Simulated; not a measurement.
Values are calculated unless marked as measured or tabulated.
Species: the polonium ion Po4+. Configuration: [Hg] (the NIST ground configuration). Level of theory: scalar-relativistic Kohn-Sham, exchange-only r2SCAN, spin-polarised, spherical densities, finite nucleus; meta-GGA in the generalised Kohn-Sham scheme; Fermi nuclear charge, rms radius 5.5628 fm (a radial shooting solver on a logarithmic mesh with Libxc functionals).

Unscreened Slater integrals over Kohn-Sham orbitals (eV). They are taken over the spin-up orbitals. Empty in this configuration: 6p.

integral,value
"F0(6s,6s)",12.943
"F0(6s,5d)",15.169
"G2(6s,5d)",3.0606
"F0(6s,5p)",15.767
"G1(6s,5p)",1.3418
"F0(6s,4f)",16.978
"G3(6s,4f)",0.56194
"F0(6s,6p)",11.704
"G1(6s,6p)",7.4669
"F0(5d,5d)",21.225
"F2(5d,5d)",11.198
"F4(5d,5d)",7.5316
"F0(5d,5p)",23.382
"F2(5d,5p)",12.004
"G1(5d,5p)",14.764
"G3(5d,5p)",9.2330
"F0(5d,4f)",27.164
"F2(5d,4f)",6.8096
"F4(5d,4f)",3.2287
"G1(5d,4f)",2.0284
"G3(5d,4f)",2.0371
"G5(5d,4f)",1.6697
"F0(5d,6p)",13.099
"F2(5d,6p)",4.5074
"G1(5d,6p)",1.6473
"G3(5d,6p)",1.4789
"F0(5p,5p)",26.521
"F2(5p,5p)",14.340
"F0(5p,4f)",32.719
"F2(5p,4f)",10.092
"G2(5p,4f)",3.4313
"G4(5p,4f)",3.0226
"F0(5p,6p)",13.492
"F2(5p,6p)",3.6512
"G0(5p,6p)",0.66234
"G2(5p,6p)",0.90883
"F0(4f,4f)",57.781
"F2(4f,4f)",29.255
"F4(4f,4f)",18.761
"F6(4f,4f)",13.620
"F0(4f,6p)",14.328
"F2(4f,6p)",1.7374
"G2(4f,6p)",0.40077
"G4(4f,6p)",0.38228
"F0(6p,6p)",10.843
"F2(6p,6p)",5.9946

Cost: the run behind this took 0.26 s on one thread (processor not recorded).
